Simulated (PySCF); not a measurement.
Identify the unknown among the candidates.

All candidates are C5H8F4O.

- 13C NMR: chemical shifts (computed TMS as zero) by class: 130.3 (1 C), 90.0 (1 C), 68.6 (1 C), 68.1 (1 C), 14.4 (1 C) ppm [GIAO CAM-B3LYP/pcSseg-1]
- Rotational structure: rotational constants A, B, C: 2.425, 0.727, 0.637 GHz [PBE0-D3(BJ)/def2-SVP]
- NMR, other nuclei: isotropic shieldings of nuclei other than C and H, by class: 304 (1 O), 271 (3 F), 415 (1 F) ppm [GIAO CAM-B3LYP/pcSseg-1]
- Dipole: 3.17 D [PBE0/def2-SVPD]
- Polarisability: 70.1 au [PBE0/def2-SVPD]
- Triplet: lowest triplet excitation (Tamm–Dancoff): 7.15 eV [TDA PBE0/def2-SVPD]

Gas-phase values; electronic properties from PySCF, density fitting. Levels stand in brackets. Geometry: PBE0-D3(BJ)/def2-SVP, one conformer, isolated molecule. NMR values are class means; diastereotopic atoms form classes of their own.

Question: Which candidate is it?
A. `C[C@@H](F)OCCC(F)(F)F`
B. `CCO[C@@H](F)CC(F)(F)F`
C. `FCCCOCC(F)(F)F`
D. `CC(C)O[C@H](F)C(F)(F)F`
E. `CCOC[C@H](F)C(F)(F)F`

Answer: E. It is `CCOC[C@H](F)C(F)(F)F`. Numbering: `[CH3:1][CH2:2][O:3][CH2:4][C@H:5]([F:6])[C:7]([F:8])([F:9])[F:10]`. Its formula, C5H8F4O, gives 0 degrees of unsaturation, so no ring and no π bond. 5 carbons fall into 5 classes; from least to most shielded: CF3 carbon [C7] (130.3 ppm), sp3 C–F carbon [C5] (90.0 ppm), sp3 carbon bound to oxygen [C2] (68.6 ppm), sp3 carbon bound to oxygen [C4] (68.1 ppm), methyl carbon [C1] (14.4 ppm). The other shieldings belong to: 304 ppm, ether oxygen [O3]; 271 ppm, fluorine of a CF3 group [F8/F9/F10]; 415 ppm, alkyl fluorine [F6]. The optimised geometry has point group C1 and is an asymmetric top.

The others, at the same levels:
- `C[C@@H](F)OCCC(F)(F)F` fails: its computed 13C shifts are 133.6 (1 C), 116.6 (1 C), 67.6 (1 C), 39.9 (1 C), 23.6 (1 C) ppm, lowest triplet excitation (Tamm–Dancoff) is 7.86 eV (against 7.15 eV) and rotational constant A is 2.547 GHz (against 2.425 GHz).
- `FCCCOCC(F)(F)F` fails: its computed 13C shifts are 132.2 (1 C), 80.1 (1 C), 73.4 (1 C), 68.8 (1 C), 34.0 (1 C) ppm, lowest triplet excitation (Tamm–Dancoff) is 7.38 eV (against 7.15 eV) and rotational constant A is 3.131 GHz (against 2.425 GHz).
- `CCO[C@@H](F)CC(F)(F)F` fails: its computed 13C shifts are 131.5 (1 C), 109.9 (1 C), 67.1 (1 C), 43.4 (1 C), 16.6 (1 C) ppm, lowest triplet excitation (Tamm–Dancoff) is 7.88 eV (against 7.15 eV) and rotational constant A is 2.003 GHz (against 2.425 GHz).
- `CC(C)O[C@H](F)C(F)(F)F` fails: its computed 13C shifts are 126.6 (1 C), 110.8 (1 C), 80.8 (1 C), 25.9 (1 C), 25.0 (1 C) ppm, lowest triplet excitation (Tamm–Dancoff) is 8.05 eV (against 7.15 eV) and smallest rotational constant is 0.691 GHz (against 0.637 GHz).

Each candidate is one conformer, not necessarily the lowest. The conformers computed, where there is a choice (atom-mapped SMILES and torsion angles):
- `[CH3:1][CH2:2][O:3][CH2:4][C@H:5]([F:6])[C:7]([F:8])([F:9])[F:10]`: C1–C2–O3–C4 -72°, C2–O3–C4–C5 -168°, O3–C4–C5–F6 -171°, C4–C5–C7–F8 173°
- `[CH3:1][C@@H:2]([F:3])[O:4][CH2:5][CH2:6][C:7]([F:8])([F:9])[F:10]`: C1–C2–O4–C5 174°, C2–O4–C5–C6 86°, O4–C5–C6–C7 61°, C5–C6–C7–F8 -68°
- `[CH3:1][CH2:2][O:3][C@@H:4]([F:5])[CH2:6][C:7]([F:8])([F:9])[F:10]`: C1–C2–O3–C4 178°, C2–O3–C4–F5 73°, O3–C4–C6–C7 69°, C4–C6–C7–F8 173°
- `[CH3:1][CH:2]([CH3:3])[O:4][C@H:5]([F:6])[C:7]([F:8])([F:9])[F:10]`: C1–C2–O4–C5 -148°, C2–O4–C5–F6 -79°, O4–C5–C7–F8 59°

The conformers of `FCCCOCC(F)(F)F` aren't listed.

Wall times with 18 atoms in the input: CAM-B3LYP/pcSseg-1 NMR shielding (5 runs), 66 s to 2.1 min each; PBE0-D3(BJ)/def2-SVP geometry optimisation (5 runs), 4.1 to 6.7 min each; TDDFT PBE0/def2-SVPD (5 runs), 6 to 19 min each. They ran on one thread of Arm Neoverse V1 or Intel Xeon at 2.5 GHz. This isn't a like-for-like benchmark. The hosts were shared with other jobs.
